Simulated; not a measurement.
Results of a calculation; reference values are marked as such.
All-electron atom: Ac3+ in [Rn]. Level of theory: non-relativistic Kohn-Sham, PBE, spin-polarised, spherical densities, point nucleus; relativity is left out, which matters for an element this heavy (a radial shooting solver on a logarithmic mesh with Libxc functionals).

Radial electron density D(r) = 4 pi r^2 rho(r):

| r (bohr) | D(r) (e/bohr) |
|---|---|
| 0.00102 | 5.546 |
| 0.001372 | 9.417 |
| 0.001845 | 15.65 |
| 0.00248 | 25.27 |
| 0.003334 | 39.25 |
| 0.004447 | 57.34 |
| 0.005979 | 79.16 |
| 0.008039 | 100.1 |
| 0.01081 | 113.4 |
| 0.01453 | 114.2 |
| 0.01954 | 107.7 |
| 0.02627 | 110.9 |
| 0.03531 | 136.0 |
| 0.04748 | 162.3 |
| 0.06383 | 156.5 |
| 0.08582 | 139.3 |
| 0.1154 | 153.4 |
| 0.1539 | 149.1 |
| 0.2069 | 105.8 |
| 0.2782 | 109.3 |
| 0.374 | 103.9 |
| 0.5028 | 51.77 |
| 0.676 | 34.41 |
| 0.9089 | 27.11 |
| 1.222 | 12.50 |
| 1.643 | 7.611 |
| 2.209 | 4.397 |
| 2.97 | 1.117 |
| 3.993 | 0.1025 |
| 5.368 | 0.002560 |

D(r) has 4 maxima, at r = 0.0128, 0.0523, 0.131, 0.319 bohr, and minima at 0.0217, 0.0872, 0.231 bohr, inside which lie 1.91, 11.41, 30.66 electrons.

Cost: the run behind this needed 0.26 s (wall time) on one thread (processor not recorded).
